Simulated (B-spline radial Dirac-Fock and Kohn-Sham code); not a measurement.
**X-ray emission lines of Bk³¹⁺**

System: berkelium as Bk³¹⁺, configuration [Kr] 4d10 4f14 5s2 5p4.

These are calculated numbers from an atomic code on a B-spline grid; the model is Dirac-Fock (average of configuration) total-energy differences with a finite nucleus, the Breit interaction including its frequency dependence, and self-energy and vacuum-polarisation corrections. A line energy is the difference of two single-hole energies; the list is a selection of electric-dipole transitions between resolved j subshells. Correlation and solid-state effects are left out.

| line | energy (eV) | wavelength (Å) |
| --- | --- | --- |
| Kβ2'' (K-N2) | 130042.4 | 0.095341 |
| Kβ1 (K-M3) | 126594.8 | 0.097938 |
| Kβ3 (K-M2) | 125428.1 | 0.098849 |
| Kα1 (K-L3) | 112122.8 | 0.11058 |
| Kα2 (K-L2) | 107184.4 | 0.11567 |
| Lγ2 (L1-N2) | 23752.1 | 0.52199 |
| Lγ1 (L2-N4) | 23473.2 | 0.52819 |
| Lγ5 (L2-N1) | 22671.0 | 0.54689 |
| Lβ3 (L1-M3) | 20304.4 | 0.61063 |
| Lβ1 (L2-M4) | 20035.9 | 0.61881 |
| Lβ7 (L3-O1) | 19170.6 | 0.64674 |
| Lβ4 (L1-M2) | 19137.8 | 0.64785 |
